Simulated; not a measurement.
Gas-phase electronic energies from the program, PBE0-D4/def2-TZVP geometries. CCSD(T)/CBS adds triple-zeta CCSD(T) − MP2 to the extrapolated MP2 energy (def2 sets, frozen cores). This one scheme is used for every species. Functionals use def2-TZVPP. HSE06 is defined as in plane-wave codes. Each species was taken in one conformer, which may not be the lowest.

Consider the substitution at a C–Si bond: `C=C[Si](O)(O)O` + `BO` → `BOC=C` + `O[SiH](O)O`.

`C=C[Si](O)(O)O`:

Cartesian coordinates in Å:
```
C 0.747 -1.703 -0.817
C 0.131 -1.165 0.233
Si -0.309 0.626 0.343
O 0.077 1.085 1.862
O 0.460 1.481 -0.832
O -1.900 0.942 0.130
H 1.037 -1.104 -1.676
H 0.984 -2.762 -0.872
H -0.139 -1.819 1.060
H -0.302 1.908 2.177
H 1.417 1.455 -0.837
H -2.203 1.055 -0.772
```

`BO`:

Z-matrix (Å, degrees):
```
B
O 1 1.348
H 1 1.196 2 116.8
H 1 1.202 2 120.7 3 -180.0
H 2 0.961 1 113.5 3 180.0
```

`BOC=C`:

Z-matrix (Å, degrees):
```
B
O 1 1.350
H 1 1.193 2 116.7
H 1 1.201 2 119.8 3 -180.0
C 2 1.366 1 122.1 3 -180.0
C 5 1.321 2 121.5 1 -179.9
H 5 1.087 2 114.8 1 0.1
H 6 1.081 5 119.7 2 -180.0
H 6 1.083 5 121.3 2 0.0
```

`O[SiH](O)O`:

Z-matrix (Å, degrees):
```
Si
O 1 1.641
O 1 1.633 2 105.0
O 1 1.630 2 114.4 3 -119.5
H 1 1.476 2 110.6 3 122.9
H 2 0.958 1 117.9 3 -173.6
H 3 0.958 1 116.6 2 25.4
H 4 0.959 1 117.6 2 72.3
```

**Question.** Is it downhill or uphill in electronic energy at CCSD(T)/CBS, and by how much? (An estimate is asked.)

**Answer.** The calculation gave: Uphill: ΔE = +17.2 kcal/mol.

**Question.** What do these levels give: PBE-D4, revPBE-D4, r2SCANh-D4, HSE06-D4, B2PLYP, PBE-QIDH, BLYP, PBE0, LC-ωPBE, SCS-MP2/def2-TZVPP, CCSD(T)/def2-TZVPP, MP2/CBS(def2)? (Estimate.)

**Answer.** Computed: PBE-D4 15.2, revPBE-D4 16.1, r2SCANh-D4 15.9, HSE06-D4 15.9, B2PLYP 15.3, PBE-QIDH 16.5, BLYP 12.9, PBE0 15.0, LC-ωPBE 15.6, SCS-MP2/def2-TZVPP 16.6, CCSD(T)/def2-TZVPP 17.0, MP2/CBS(def2) 18.0 kcal/mol.

**Question.** What do rigid-rotor, harmonic-oscillator terms from PBE0-D4/def2-TZVP frequencies (298.15 K, 1 bar) make of the CCSD(T)/CBS value? (Best estimate.)

**Answer.** Computed: ΔZPE = -0.8 kcal/mol, ΔH = +15.9 kcal/mol, ΔS = -1 J/(mol·K), ΔG = +15.9 kcal/mol.

Largest T1 diagnostic among the species: 0.014.

At CCSD(T), def2-SVP lies −2.0 kcal/mol from the extrapolated value and def2-TZVPP −0.2 kcal/mol. The D4 term adds +1.7 kcal/mol with B3LYP and +1.0 kcal/mol with PBE0; it sums over pairs of atoms, weighted by their polarisabilities, and B3LYP, whose exchange is more repulsive, gets the larger term.

B3LYP here is the variant with VWN-RPA as its local correlation; programs differ in this.

Wall times of runs on species here (5 to 12 atoms): revPBE-D4/def2-TZVPP single point (4 runs), 0.55 to 2.5 s each on 2 to 4 threads; HSE06-D4/def2-TZVPP single point (2 runs), 0.86 to 2.4 s each on 2 threads; PBE0-D4/def2-TZVPP single point (4 runs), 0.65 to 3.8 s each on 2 to 4 threads; LC-wPBE/def2-TZVPP single point (2 runs), 0.8 to 3.2 s each on 4 threads; PBE0-D4/def2-TZVP relaxation (4 runs), 3.9 to 64 s each on 2 to 4 threads; PBE0-D4/def2-TZVP vibrational analysis (4 runs), 13 s to 3.7 min each on 2 to 4 threads. The processor was Arm Neoverse V1 (where recorded). Some hosts were shared, so the times are rough. The program was a development build.
